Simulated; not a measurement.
Input (RI-MP2/cc-pVQZ):
A basis named .json is the Basis Set Exchange file of that set.

Input:
```yaml
crystal:
  periodic: [false, false, false]
  atoms:
    - {symbol: O, position_ang: [-1.26086241, -0.78307349, -0.05683635]}
    - {symbol: B, position_ang: [-0.17650904, -0.10962302, -0.00795656]}
    - {symbol: O, position_ang: [-0.11286221, 1.35319323, 0.00031994]}
    - {symbol: O, position_ang: [1.16142137, -0.70197318, 0.04694635]}
    - {symbol: H, position_ang: [0.74460991, 1.66252637, 0.30457658]}
    - {symbol: H, position_ang: [1.83636129, -0.05958372, -0.18823320]}
basis:
  gaussian:
    orbitals: cc-pVQZ
    fitting: {mean_field: def2-universal-jkfit, correlation: cc-pVQZ-RIFIT.json}
total_charge: -1
magnetization: {spin_polarized: false}
correlation: {method: mp2, electrons: outside_noble_gas}
```

End of the output:

```
integrals: 0.26 GiB planned
342 factors; integrals over basis functions are off by at most 2.2e0 eV
mean field: 0.63 GiB planned
mean field evaluation 1: about -6818.6323 eV, gradient 3.9e1 eV
mean field evaluation 2: about -6820.8048 eV, gradient 2.6e1 eV
mean field evaluation 4: about -6821.8766 eV, gradient 1.4e0 eV
mean field evaluation 8: about -6821.8824 eV, gradient 1.2e-6 eV
mean field -6821.88240024 eV, -250.6995541710 hartree, gradient 1.2e-6 eV, S^2 0.000000; 0 other end points of the search recorded, 0 dependent functions left out
4 core orbitals not correlated
638 factors; their error is unknown
reference -6821.88240024 eV, -250.6995541710 hartree; 12, 12 occupied and 264, 264 virtual orbitals, 638 factors
second order -24.54759708 eV of doubles, -0.00000000 eV of singles
Total energy: -6846.42999732 eV, -251.6016617246 hartree
```
